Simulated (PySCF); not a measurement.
# Telling isomers of C5H9FO apart by NMR

Rapidly exchanging positions averaged, no solvent model, one computed conformer, non-relativistic Hamiltonian. GFN2-xTB structure; PBE0/pcSseg-1 with gauge-including orbitals; B3LYP/pcJ-1 coupling constants (spin–dipole term left out of most H,H and C,H couplings); PySCF 2.14.0 with density-fitted response routines.

References, each an isolated molecule treated in the same way: ¹H (σ = 31.72 ppm), ¹³C (σ = 186.93 ppm) vs TMS. Multiplet labels drop J under 1 Hz and among equivalent protons, and merge close values. Unscaled 3J(H,H) run several per cent high. Splittings of carbon signals by F and P are missing where no couplings were computed. Where no couplings were computed, multiplicities follow the n + 1 count of equivalent neighbours, and m marks all less simple cases (inequivalent or close neighbours, rings, F or P nearby). One-bond C–F couplings are unscaled and too large by tens of Hz. Shifts are as computed. Against solution values, carbons near 30 ppm lie about +3 ppm off and those near 130 ppm about +5 ppm. Of 1211 compounds with measured shifts, 218 miss one by over three times the rms of a fit or turn the order of signals round; such compounds aren't used in these exercises. Across acyclic CH2–CH2 and CH–CH2 bonds, 3J(H,H) assumes equally populated rotamers. OH and NH positions are gas-phase values without hydrogen bonding to other molecules.

(1) Tabulate the signals of `C/C(=C\F)CCO`, `CC(C)CC(=O)F`, `C[C@@H](F)[C@H]1O[C@@H]1C` and their relative energies.

(2) What is the quickest way to tell C/C(=C\F)CCO from C[C@@H](F)[C@H]1O[C@@H]1C?

(3) What is the quickest way to tell CC(C)CC(=O)F from C[C@@H](F)[C@H]1O[C@@H]1C?

(4) What is the quickest way to tell C/C(=C\F)CCO from CC(C)CC(=O)F?

## Answers

(1) 
```json
{"SMILES": "C/C(=C\\F)CCO", "carbon types": "1×C 1×CH 2×CH2 1×CH3", "δC": "153.7, 123.0, 61.6, 39.2, 14.5", "δH": "6.81 (dqt, 1H), 3.62 (td, 2H), 2.03 (tdd, 2H), 1.88 (dd, 3H), 1.17 (br s, 1H)", "E rel. (kcal/mol)": "34.2"}
{"SMILES": "CC(C)CC(=O)F", "carbon types": "1×C 1×CH 1×CH2 2×CH3", "δC": "172.8, 43.4, 28.0, 23.8", "δH": "2.34 (m, 2H), 2.00 (m, 1H), 1.03 (d, 6H)", "E rel. (kcal/mol)": "0.0"}
{"SMILES": "C[C@@H](F)[C@H]1O[C@@H]1C", "carbon types": "3×CH 2×CH3", "δC": "96.2, 58.3, 52.9, 21.9, 19.9", "δH": "4.12 (m, 1H), 2.65 (m, 1H), 2.15 (m, 1H), 1.49 (m, 3H), 1.38 (d, 3H)", "E rel. (kcal/mol)": "36.7"}
```

Energies are electronic energies at PBE0/pcSseg-1 on these geometries, without zero-point or thermal terms, each for the one conformer computed, which needn't be the lowest.

(2) Both give the same number of carbon signals, but DEPT or the intensities differ. The first has a fully substituted alkene carbon (C) at 123.0 ppm, the second an epoxide ring carbon (CH) at 58.3 ppm. Their most deshielded carbons lie at 153.7 and 96.2 ppm. In the proton spectra the most deshielded non-exchanging signals are 6.81 (dqt, J = 91.4, 2.1, 1.0 Hz, 1H) and 4.12 (m, 1H).

(3) Count the carbon signals: 4 against 5. The first has a carbonyl carbon (C) at 172.8 ppm, the second an sp3 CH bonded to F at 96.2 ppm. In the proton spectra the most deshielded non-exchanging signals are 2.34 (m, 2H) and 4.12 (m, 1H).

(4) Count the carbon signals: 5 against 4. The first has an alkene CH at 153.7 ppm, the second an sp3 CH at 28.0 ppm. Their most deshielded carbons lie at 153.7 and 172.8 ppm. In the proton spectra the most deshielded non-exchanging signals are 6.81 (dqt, J = 91.4, 2.1, 1.0 Hz, 1H) and 2.34 (m, 2H).

Wall times with 16 atoms in the input: PBE0/pcSseg-1 NMR shielding (3 runs), 19 to 35 s each; B3LYP/pcJ-1 indirect spin-spin coupling, 2 min. They ran on one thread of AMD EPYC 7R43 or Arm Neoverse N1 (where recorded). The times give a sense of scale, and aren't a controlled comparison. Some hosts were shared with other jobs, which can slow a run.
